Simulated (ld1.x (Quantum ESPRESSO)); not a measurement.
Pseudopotential generation for Np (Z = 93): TM, PBE, scalar-relativistic.

neptunium, norm-conserving Troullier–Martins (Kleinman–Bylander form), made with ld1.x (Quantum ESPRESSO) 7.5 (PBE, scalar-relativistic). Core [Xe] 4f14 5d10, reference 5f4 6s2 6p6 6d1 7s0 7p0 (charge +2). Waves: 6p (bound): rc 2.75 bohr; 6d (bound): rc 2.40 bohr; 5f (bound): rc 1.10 bohr; 6s (bound): rc 2.00 bohr. Local part: the s channel. Core correction: none.

All-electron outer shells of the reference configuration (PBE, scalar-relativistic, ld1.x):

```
shell  level (eV)  outermost node (bohr)  outermost maximum (bohr)
   5p     -230.65                   0.40                      0.69
   5d     -117.94                   0.42                      0.78
   6s      -63.28                   0.76                      1.32
   6p      -37.26                   0.87                      1.58
   5f      -17.51                   0.43                      1.02
   7s      -15.17                   1.69                      3.13
   6d      -14.31                   1.04                      2.24
   7p      -10.23                   2.11                      4.08
```

Calculated quality:

| Quantity | Value |
| --- | --- |
| Cutoffs needed | 160 Ry and 180 Ry (the cutoffs (Ry, on a coarse ladder) from which the occupation-weighted sum of valence levels, in a spherical-Bessel basis at the reference potential, stays within 10 and 1 mRy of its value at 400 Ry) |
| Ghost test | no extra level below or beside the all-electron valence levels (p, d, f, s tested) (spherical-Bessel basis up to 400 Ry, 20 bohr box) |
| Largest excitation error | +1439 meV (all-electron minus pseudo) for 5f4 6s2 6p6 6d0 7s2 7p0, out of 7 test configurations |

Generation and tests took about 2.6 s on one core of a shared server CPU.
